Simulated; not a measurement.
Saddle point of CH4AlBrCl2, closed shell (CH₃AlCl₂ ([CH3][Al]([Cl])[Cl]) + HBr → AlBrCl₂ ([Cl][Al]([Cl])[Br]) + CH₄; bonds formed: C2–H5; dative contacts that become bonds: Al1–Br6; bonds broken: Al1–C2, H5–Br6), PBE0-D4/def2-TZVP structure:

```xyz
9
angstrom
Al -0.7084 0.0329 -0.7198
C 0.3898 -0.4530 0.8884
Cl -0.5836 -1.3224 -2.3063
Cl -2.5280 0.9663 -0.2870
H 0.9321 0.8394 -0.0527
Br 1.0004 1.9068 -1.1975
H 0.4104 0.2212 1.7473
H 1.3696 -0.9143 0.7475
H -0.2823 -1.2770 1.1800
```

Energies are electronic, without zero-point energy. Barriers and step energies count from the start structure reached by relaxing down the imaginary mode; all methods use the PBE0-D4 structures, on which another method's saddle can fall below an end. Program: an electronic-structure code. Basis: def2-TZVPP, with def2-QZVPP for the basis limit. Cores are frozen in the correlated methods. Filled d shells of the heavier atoms are correlated. The def2 sets are not built for correlating such inner shells, so the correlated values are less sure here. B3LYP uses VWN-RPA correlation. Extrapolation: Hartree–Fock as exp(−7.88 √X), correlation as X^−2.97.

```
      method  barrier (kJ/mol)  step energy (kJ/mol)
       SPW92              12.4                -117.9
      PBE-D4              27.7                -123.9
     BLYP-D4              40.3                -125.5
   r2SCAN-D4              30.4                -133.1
      B97M-V                 ?                -131.5
     PBE0-D4              37.1                -129.1
    B3LYP-D4                 ?                -129.8
  r2SCAN0-D4              38.5                -135.4
    BHLYP-D4              59.2                -136.1
CAM-B3LYP-D4              52.4                -129.1
     wB97X-V              53.5                -129.5
     wB97M-V              52.5                -128.7
      B2PLYP              49.7                -132.5
    PBE-QIDH              44.3                -133.8
  RPA on PBE              54.3                -124.0
          HF                 ?                -147.3
         MP2              45.2                -133.3
        CCSD              59.6                -130.8
     CCSD(T)              52.5                -129.6
```

Problem. Fill in the withheld barriers. (An estimate is asked for; the value comes from the calculation.)

Solution. Computed: HF 89.1; B3LYP-D4 47.0; B97M-V 47.2 kJ/mol. Each is the energy of the saddle less that of the start structure, by the same method.

For comparison, the barrier by CCSD(T) at an estimated basis limit (MP2 extrapolated from triple and quadruple zeta, plus CCSD(T) − MP2 in triple zeta) is 51.0 kJ/mol.

T1 diagnostic: at most 0.008. The end structure is not quite a true minimum (one mode of 32i cm⁻¹).

Labels in which every atom is bracketed show which atoms are joined, not bond orders.

For scale, one of the runs: CCSD(T)/def2-TZVPP, 261 basis functions, launched by `dft run in.yaml --threads 8 --pin off --events-out ev --progress --plain --max-ram 19148MiB`. The run took 2.4 min on 8 CPU threads of an Arm Neoverse V1 (shared host), with 5.8 GiB of host memory at its peak.
